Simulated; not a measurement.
A set of 12 reactions (group exchange), with CCSD(T)/CBS values in kJ/mol:

```
                                                                                  reaction     ΔE
                                         `BC(F)[SiH2][SiH3]` + BH₃ → `B[SiH2]C(B)F` + SiH₄   13.8
                   `N[SiH](Cl)O[SiH3]` + `B1C[SiH2]1` → `[SiH3]B1C[SiH2]1` + `N[SiH](O)Cl`   99.2
                             `[CH3][GeH2][SiH2]P` + `CC` → `C[CH2][GeH2][CH3]` + `[SiH3]P`   37.4
                                             `C[SiH](Cl)I` + CH₃NH₂ → `NC[SiH](Cl)I` + CH₄    8.1
                                      `C[O][SnH2][SH]` + SiH₄ → `[SiH3][SnH2][SH]` + CH₃OH   -8.4
            `[AlH2][SiH2][SiH2][SiH3]` + `[F][AlH2]` → `[F][AlH][SiH2][SiH2][AlH2]` + SiH₄  -54.1
                           `[NH2][SnH2][CH2][SiH3]` + CH₄ → `[CH3][SnH2][CH2][SiH3]` + NH₃   12.8
`BC(F)[SiH2][SiH3]` + `[OH][GeH]([OH])[Cl]` → `[OH][Ge]([OH])([SiH3])[Cl]` + `BC(F)[SiH3]`  -20.0
                                                       `C[Se]CO` + `CF` → `OC[Se]CF` + CH₄  -12.9
                                                     `OC[TeH]` + CH₃SH → `SC[TeH]` + CH₃OH    5.5
               `CNB(C)[SiH3]` + `[CH3][Al]([F])[F]` → `C[CH2][Al]([F])[F]` + `CB(N)[SiH3]`  -15.0
                       `C[Se][Se][SiH3]` + `F[SiH2]Cl` → `C[Se][SiH](F)Cl` + `[SiH3][SeH]`  -46.0
```

Computed with an electronic-structure code on PBE0-D4/def2-TZVP structures; ΔE is electronic, products minus reactants. CCSD(T)/CBS adds triple-zeta CCSD(T) − MP2 to the extrapolated MP2 energy (def2 sets, frozen cores). This one scheme is used for every species. DFT in def2-TZVPP. B3LYP here is the variant with VWN-RPA as its local correlation; programs differ in this. Elements past krypton have def2 core potentials. For Ge, I, Se, Sn, Te outer-core shells are correlated without core-valence functions, which leaves a few kJ/mol of doubt a bond. Scalar relativity is left out up to krypton. One conformer a species, not always the lowest. Close contacts that the SMILES don't draw, and that count in the energies: F···B 1.87 Å in `B[SiH2]C(B)F`; H···Al 2.01 Å in `[AlH2][SiH2][SiH2][SiH3]`; Al···F 1.96 Å in `[F][AlH][SiH2][SiH2][AlH2]`.

(1) Give the mean, mean absolute and largest difference (level minus CCSD(T)/CBS, kJ/mol) for: r2SCAN-D4, PBE0-D4, PBE, r2SCAN, B3LYP, HF/def2-TZVPP, MP2/def2-TZVPP, CCSD/def2-TZVPP, CCSD(T)/def2-TZVPP, MP2/def2-QZVPP, SCS-MP2/def2-QZVPP, HF/CBS(def2), MP2/CBS(def2), CCSD/CBS(def2). (Best estimate.)

The largest T1 diagnostic in the set is 0.014, for `[SiH3]B1C[SiH2]1` (customary mark 0.02).

CCSD(T)/CBS is a level of theory with its own doubt, and the functionals carry their triple-zeta basis error, so these figures describe this set and don't rank the functionals.

Answers

(1) Computed: 
```csv
level,mean,mean absolute,largest
r2SCAN-D4,0.0,4.2,8.1
PBE0-D4,-0.7,4.9,-15.1
PBE,-1.2,7.5,-23.5
r2SCAN,0.0,4.2,8.5
B3LYP,1.5,2.9,7.3
HF/def2-TZVPP,5.6,9.0,28.2
MP2/def2-TZVPP,-0.4,1.7,-4.7
CCSD/def2-TZVPP,0.3,1.5,-3.3
CCSD(T)/def2-TZVPP,-0.2,1.1,-2.8
MP2/def2-QZVPP,-0.1,1.7,4.4
SCS-MP2/def2-QZVPP,1.6,3.4,9.7
HF/CBS(def2),6.2,9.7,31.2
MP2/CBS(def2),-0.2,1.6,4.1
CCSD/CBS(def2),0.5,1.7,5.3
```

Wall times of runs on species here (4 to 15 atoms): PBE0-D4/def2-TZVPP single point (42 runs), 0.25 to 23 s each on 2 to 4 threads, plus one NVIDIA H100 GPU for 2 of the runs; r2SCAN-D4/def2-TZVPP single point (42 runs), 0.6 to 25 s each on 2 to 4 threads, plus one NVIDIA H100 GPU for 2 of the runs; CCSD(T)/def2-QZVPP single point (12 runs), 4.2 s to 4.8 min each on 2 to 4 threads, plus one NVIDIA H100 GPU for 3 of the runs; MP2/def2-QZVPP single point (30 runs), 3.8 s to 1.9 min each on 2 to 4 threads, plus one NVIDIA H100 GPU for 3 of the runs; CCSD(T)/def2-TZVPP single point (42 runs), 0.55 s to 17 min each on 2 to 4 threads, plus one NVIDIA H100 GPU for 4 of the runs; PBE0-D4/def2-TZVP vibrational analysis (34 runs), 1.7 s to 5.4 min each on 2 to 4 threads, plus one NVIDIA H100 GPU for one of the runs. They ran on various AMD EPYC, Arm Neoverse and Intel Xeon processors (where recorded). Some hosts and some GPUs were shared, so the times are rough. The program was a development build.
